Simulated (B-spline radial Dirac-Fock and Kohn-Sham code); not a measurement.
**Auger decay of the N3 hole in No⁴⁺**

System: nobelium as No⁴⁺ in the configuration [Rn] 5f12.

The run's input, task.json:

```json
{"items": [{
  "Z": 102,
  "q": 4,
  "cfg": [[1, 0, 2], [2, 0, 2], [2, 1, 6], [3, 0, 2], [3, 1, 6], [3, 2, 10], [4, 0, 2], [4, 1, 6], [4, 2, 10], [4, 3, 14], [5, 0, 2], [5, 1, 6], [5, 2, 10], [5, 3, 12], [6, 0, 2], [6, 1, 6]],
  "A": 259,
  "rrms": 5.8989,
  "do": ["binding", "quiet", "decay"],
  "holes": ["K", "L1", "L2", "L3", "M1", "M2", "M3", "M4", "M5", "N1", "N2", "N3", "N4", "N5", "N6", "N7"]
}]}
```

Launch: `python xray_run.py task.json out`

Model: independent-particle radiative and Coulomb Auger rates from relativistic LDA hole-state orbitals, with Dirac-Fock energies. Program: a radial finite-basis atomic code. Kinetic energies are configuration averages from the vacuum level; the two-hole energies are estimated from single-hole states.

| transition | kinetic energy (eV) | width (meV) | share (%) |
| --- | --- | --- | --- |
| N3-N5O3 | 17.71 | 1430 | 14.6 |
| N3-N4O5 | 92.59 | 316 | 3.2 |
| N3-N5O4 | 149.6 | 1340 | 13.6 |
| N3-N5O5 | 167.1 | 1580 | 16.1 |
| N3-N5P1 | 259.2 | 265 | 2.7 |
| N3-N7O1 | – | 298 | 3.0 |
| N3-N5P2 | 290.3 | 250 | 2.5 |
| N3-N5O7 | 318.9 | 254 | 2.6 |
| N3-N6O3 | – | 558 | 5.7 |
| N3-N7O3 | – | 674 | 6.9 |

A dash stands for an energy that rests on an unreliable hole state.

Coster-Kronig rates are the weakest part of this model and often come out 1.5 to 2.5 times too large. The listed channels hold 71 % of the non-radiative rate. Summed by principal shells, of 9.84 eV in all: NNO 79.8 %, NNP 11.2 %, NOO 7.2 %, NOP 1.1 %, NNN 0.6 %.

Values without a named source are computed, but for edge energies of neutral atoms, which are taken from tables.
